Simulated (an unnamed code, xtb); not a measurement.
Relative energy of two structures of C2H6ClLiSi

We compare X, a singlet given by its coordinates, with Y, a singlet given by its coordinates. Both are isolated molecules in the gas phase, relaxed with B3LYP-D3(BJ)/def2-SVP.

X (Å):

```xyz
11

C     1.6775    0.2943    0.2859
C     2.4999   -0.5528   -0.6892
Cl   -0.8763    0.0066   -1.7836
Li   -1.9906    1.3285   -0.4321
Si    0.4132    1.5116   -0.4787
H     1.2185    2.1115   -1.6123
H     2.3445    0.9317    0.9006
H     1.1434   -0.3488    1.0079
H     3.0711    0.0833   -1.3848
H     3.2179   -1.2071   -0.1651
H     1.8446   -1.1950   -1.2986
```

Close contacts (Å): C1–C2 1.53, C1–Si5 1.91, Cl3–Li4 2.19, Cl3–Si5 2.37, Li4–Si5 2.41, C1–H7 1.11, C1–H8 1.10, C2–H9 1.10, C2–H10 1.10, C2–H11 1.10, Si5–H6 1.51.

Y (Å):

```yaml
atoms:
  - { symbol: C, position_ang: [1.0113, 2.1638, -0.9993] }
  - { symbol: C, position_ang: [1.4559, -0.7197, -0.3602] }
  - { symbol: Cl, position_ang: [-1.6716, 0.3101, -0.5178] }
  - { symbol: Li, position_ang: [-1.4765, 0.8115, 1.6089] }
  - { symbol: Si, position_ang: [0.5242, 0.8229, 0.2687] }
  - { symbol: H, position_ang: [0.9514, 1.7953, -2.0369] }
  - { symbol: H, position_ang: [0.3853, 3.0651, -0.9074] }
  - { symbol: H, position_ang: [2.0572, 2.4657, -0.8081] }
  - { symbol: H, position_ang: [1.1110, -1.6404, 0.1356] }
  - { symbol: H, position_ang: [2.5301, -0.6008, -0.1286] }
  - { symbol: H, position_ang: [1.3586, -0.8472, -1.4512] }
```

Close contacts (Å): C1–Si5 1.91, C2–Si5 1.91, Cl3–Li4 2.19, Cl3–Si5 2.39, Li4–Si5 2.41, C1–H6 1.10, C1–H7 1.10, C1–H8 1.11, C2–H9 1.10, C2–H10 1.11, C2–H11 1.10.

Task: Estimate which is lower in electronic energy at CCSD(T)/def2-SVP + ΔMP2/def2-TZVPP, and by roughly how much.

Result: The CCSD(T)/def2-SVP + ΔMP2/def2-TZVPP calculation puts structure Y lower, by 10.6 kcal/mol.

How the difference moves with the method:

```json
{"level": "B3LYP-D3(BJ)/def2-SVP", "geometry": "B3LYP-D3(BJ)/def2-SVP", "E(Y) − E(X) (kcal/mol)": "−9.0", "departure from the last row (kcal/mol)": "+1.7", "job, with rough time for the two": "optimisation, 43 s"}
{"level": "HF/def2-SVP", "geometry": "B3LYP-D3(BJ)/def2-SVP", "E(Y) − E(X) (kcal/mol)": "−8.6", "departure from the last row (kcal/mol)": "+2.1", "job, with rough time for the two": "part of the CCSD(T) run"}
{"level": "MP2/def2-SVP", "geometry": "B3LYP-D3(BJ)/def2-SVP", "E(Y) − E(X) (kcal/mol)": "−8.4", "departure from the last row (kcal/mol)": "+2.2", "job, with rough time for the two": "part of the CCSD(T) run"}
{"level": "CCSD(T)/def2-SVP", "geometry": "B3LYP-D3(BJ)/def2-SVP", "E(Y) − E(X) (kcal/mol)": "−7.5", "departure from the last row (kcal/mol)": "+3.1", "job, with rough time for the two": "single point"}
{"level": "CCSD(T)/def2-SVP + ΔMP2/def2-TZVPP", "geometry": "B3LYP-D3(BJ)/def2-SVP", "E(Y) − E(X) (kcal/mol)": "−10.6", "departure from the last row (kcal/mol)": "", "job, with rough time for the two": "single point, 25 s"}
```

None of the levels shown reverses the order. The largest departure from CCSD(T)/def2-SVP + ΔMP2/def2-TZVPP is that of CCSD(T)/def2-SVP, 3.1 kcal/mol. Levels run at GFN2-xTB geometries aren't shown. The last row adds to CCSD(T) the change of the MP2 difference between the two basis sets, here −3.1 kcal/mol, a large step that makes the value less sure.

With harmonic frequencies from B3LYP-D3(BJ)/def2-SVP (ideal gas, rigid rotor, one conformer each, 200 K, 1 atm): the zero-point term adds −0.2 kcal/mol; ΔH is −10.6 and ΔG −10.9 kcal/mol.

The correlated steps freeze 12 core orbitals; the last core shell of Li is correlated, in a basis made for valence electrons. Mirror images aren't counted in ΔG. Programs: unnamed code; the last row on 2 threads of Arm Neoverse V1 on a shared host.

Cost: 12 timed runs behind this (inputs of 11 atoms), on 2 threads of Arm Neoverse V1. The machines were shared, so the times are rough. The unnamed code was a development build.
